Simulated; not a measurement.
Reaction (formal exchange of groups at a Ge–Si bond): `C[SiH]([GaH2])[GeH2][GeH3]` + `[SiH3][GeH3]` → `[SiH3][GeH2][GeH2][GeH3]` + `C[SiH2][GaH2]`

Isolated molecules relaxed with PBE0-D4/def2-TZVP; ΔE leaves out vibrations. CCSD(T)/CBS adds triple-zeta CCSD(T) − MP2 to the extrapolated MP2 energy (def2 sets, frozen cores). DFT in def2-TZVPP. B3LYP here is the variant with VWN-RPA as its local correlation; programs differ in this. HSE06 is defined as in plane-wave codes. For Ga, Ge outer-core shells are correlated without core-valence functions, which leaves a few kJ/mol of doubt a bond. Scalar relativity is left out up to krypton. Each species was taken in one conformer, which may not be the lowest.

`C[SiH]([GaH2])[GeH2][GeH3]`:

Z-matrix (Å, degrees):
```
C
Si 1 1.885
H 1 1.092 2 110.8
H 1 1.092 2 110.5 3 119.7
H 1 1.092 2 111.0 3 -120.2
Ga 2 2.402 1 115.2 3 -64.1
Ge 2 2.390 1 108.8 3 177.0
H 2 1.494 1 109.7 3 62.2
H 6 1.575 2 121.0 1 -21.4
H 6 1.573 2 120.9 1 162.6
Ge 7 2.425 2 110.8 1 -54.1
H 7 1.544 2 110.4 1 66.0
H 7 1.541 2 111.1 1 -175.6
H 11 1.539 7 109.9 2 57.8
H 11 1.538 7 109.9 2 -61.1
H 11 1.538 7 111.8 2 178.2
```

`[SiH3][GeH3]`:

Z-matrix (Å, degrees):
```
Si
Ge 1 2.378
H 1 1.487 2 110.1
H 1 1.487 2 110.1 3 -120.0
H 1 1.487 2 110.1 3 120.0
H 2 1.538 1 110.6 3 179.7
H 2 1.538 1 110.6 3 -60.3
H 2 1.538 1 110.6 3 59.7
```

`[SiH3][GeH2][GeH2][GeH3]`:

Z-matrix (Å, degrees):
```
Si
Ge 1 2.378
H 1 1.487 2 111.4
H 1 1.487 2 109.7 3 120.7
H 1 1.487 2 109.3 3 -120.4
Ge 2 2.426 1 109.8 3 -178.8
H 2 1.541 1 109.8 3 61.9
H 2 1.540 1 110.6 3 -57.0
Ge 6 2.423 2 109.8 1 -53.9
H 6 1.540 2 110.5 1 -175.3
H 6 1.540 2 109.3 1 66.1
H 9 1.538 6 109.9 2 -55.6
H 9 1.538 6 109.7 2 63.5
H 9 1.538 6 111.3 2 -176.2
```

`C[SiH2][GaH2]`:

Cartesian coordinates in Å:
```
C 0.682 0.511 -1.379
Si 0.585 -0.443 0.238
Ga -1.483 -0.150 1.448
H 1.638 0.338 -1.878
H 0.578 1.584 -1.203
H -0.117 0.204 -2.058
H 1.715 -0.035 1.127
H 0.773 -1.901 -0.029
H -2.646 0.769 0.910
H -1.724 -0.879 2.824
```

| level | ΔE (kcal/mol) | difference from CCSD(T)/CBS |
| --- | --- | --- |
| r2SCAN-D4 | -1.5 | 0.6 |
| B97M-V | -0.3 | 1.8 |
| B3LYP-D4 | -2.2 | -0.1 |
| HSE06-D4 | -1.6 | 0.5 |
| CAM-B3LYP-D4 | -2.5 | -0.4 |
| B2PLYP | -2.7 | -0.6 |
| PBE-QIDH | -2.2 | -0.1 |
| PBE | -1.5 | 0.6 |
| revPBE | -1.6 | 0.5 |
| BLYP | -2.6 | -0.5 |
| r2SCAN | -1.7 | 0.4 |
| CCSD/def2-SVP | -2.3 | -0.2 |
| HF/def2-TZVPP | -3.9 | -1.8 |
| HF/CBS(def2) | -3.8 | -1.7 |
| MP2/CBS(def2) | -2.4 | -0.3 |
| CCSD/CBS(def2) | -2.5 | -0.4 |
| CCSD(T)/CBS | -2.1 | 0 |

Largest T1 diagnostic among the species: 0.012.

In def2-TZVPP, CCSD(T) changes the Hartree–Fock value by +1.6 kcal/mol (the triples alone add +0.4 kcal/mol) and MP2 changes it by +1.4 kcal/mol. Leaving LDA and LC-ωPBE aside and taking each functional with its dispersion term where it has one, the values, not all of them listed here, spread over 2.4 kcal/mol, from BHLYP-D4 to B97M-V.

CCSD(T)/CBS has its own doubt, a few kJ/mol and more with outer-core shells, so smaller differences from it don't rank the levels.

Wall-clock times of runs on species here (8 to 16 atoms): HSE06-D4/def2-TZVPP single point (2 runs), 1.1 to 7 s each on 2 to 3 threads, plus one NVIDIA H100 GPU for one of the runs; r2SCAN-D4/def2-TZVPP single point (4 runs), 1.4 to 8 s each on 2 to 3 threads, plus one NVIDIA H100 GPU for 2 of the runs; CCSD(T)/def2-SVP single point (4 runs), 0.8 to 7 s each on 2 to 3 threads, plus one NVIDIA H100 GPU for 2 of the runs; B97M-V/def2-TZVPP single point (4 runs), 2.5 to 16 s each on 2 to 3 threads, plus one NVIDIA H100 GPU for 2 of the runs; CCSD(T)/def2-TZVPP single point (4 runs), 10 s to 2.2 min each on 2 to 3 threads, plus one NVIDIA H100 GPU for 2 of the runs; PBE0-D4/def2-TZVP vibrational analysis (4 runs), 26 s to 3 min each on 2 to 3 threads, plus one NVIDIA H100 GPU for 2 of the runs. They ran on AMD EPYC 7R13 or Arm Neoverse V1 (where recorded). Some hosts and some GPUs were shared, and the program was a development build.
